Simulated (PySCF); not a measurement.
cis-Zr(OMe2)2F4, C4H12F4O2Zr (singlet state).
Geometry (PBE0-D3(BJ)/def2-SVP, Å), atoms numbered from 1 in this order:
```
atom  x, y, z in Å
Zr1   -1.123    0.307   -1.141
O2    -1.146    0.143    1.222
C3    -1.821   -0.920    1.873
C4    -0.712    1.151    2.115
H5    -2.115   -1.643    1.105
H6    -2.711   -0.538    2.398
H7    -1.146   -1.408    2.596
H8    -1.575    1.587    2.645
H9    -0.008    0.726    2.850
H10   -0.220    1.926    1.518
F11   -0.787    0.373   -3.027
O12    1.215   -0.147   -1.012
C13    2.139    0.857   -1.397
C14    1.737   -1.457   -1.162
H15    1.659    1.825   -1.219
H16    2.391    0.756   -2.467
H17    3.057    0.773   -0.794
H18    2.007   -1.644   -2.214
H19    2.626   -1.584   -0.522
H20    0.950   -2.156   -0.860
F21   -3.007    0.639   -1.063
F22   -0.416    2.049   -0.603
F23   -1.136   -1.625   -0.859
```

Level of theory: PySCF, TDDFT CAM-B3LYP/def2-SVPD, vertical, gas phase, core orbitals frozen in the response, def2 core potentials past Kr. Spin–orbit coupling is left out. The geometry optimisation had not met its thresholds, so the values belong to a structure short of the stationary point.

Frontier orbitals with the atoms that hold most of them (Löwdin shares over 4%, at most four atoms; ? is withheld):

```tsv
orbital	ε (eV)	atoms
HOMO-3	-11.92	F22 29%, F11 12%, C4 10%, O12 9%
HOMO-2	-11.88	F23 32%, F21 12%, C14 11%, F11 7%
HOMO-1	-10.43	?
HOMO	?	?
LUMO	0.73	Zr1 29%, C4 8%, C14 6%, H9 6%
LUMO+1	0.89	Zr1 69%, F21 8%, F11 8%
LUMO+2	1.17	Zr1 69%, F22 8%, F23 7%, F11 6%
```

Problem. Give the leading atoms of the HOMO.

Solution. O12 (bonded to 2 C and Zr) 33%; O2 (bonded to 2 C and Zr) 24%; C13 (bonded to O and 3 H) 6%; C14 (bonded to O and 3 H) 6%. By element: oxygen 57%, carbon 12% or more.

Problem. Which atoms hold the HOMO-1, and with what shares?

Solution. O2 (bonded to 2 C and Zr) 31%; O12 (bonded to 2 C and Zr) 23%; C4 (bonded to O and 3 H) 6%; C3 (bonded to O and 3 H) 6%. By element: oxygen 54%, carbon 12% or more.

Problem. What is the HOMO energy, and the HOMO–LUMO gap?

Solution. ε(HOMO) = -10.27 eV; the gap is 11.00 eV (0.4043 hartree).

Problem. The HOMO–LUMO gap is 11.00 eV. Where does the response calculation put the lowest singlet, and from which orbitals?

Solution. S1 is at 7.94 eV (f = 0.023), 3.07 eV below the gap, made of HOMO→LUMO+1 (79%), HOMO→LUMO (16%). Its leading pair isn't HOMO and LUMO; the energies of that pair differ by 11.16 eV. 

For S1 the Löwdin share of zirconium is at most 6% in HOMO and 69% in LUMO+1.

Next come S2 at 8.07 eV (f 0.039), HOMO→LUMO (45%), HOMO→LUMO+1 (15%), HOMO-1→LUMO+1 (10%); S3 at 8.09 eV (f 0.052), HOMO-1→LUMO+1 (59%), HOMO-1→LUMO (15%), HOMO→LUMO (11%); S4 at 8.17 eV (f 0.025), HOMO-1→LUMO (43%), HOMO-1→LUMO+1 (25%), HOMO→LUMO+3 (18%); S5 at 8.23 eV (f 0.0063), HOMO→LUMO+2 (94%).

Time: 2.4 min wall, 5.2 min CPU (grids of density and orbitals included); peak memory 2.9 GiB. Hardware: AMD EPYC 7B13, 2 threads, shared host with 96 logical CPUs at a one-minute load of 63.
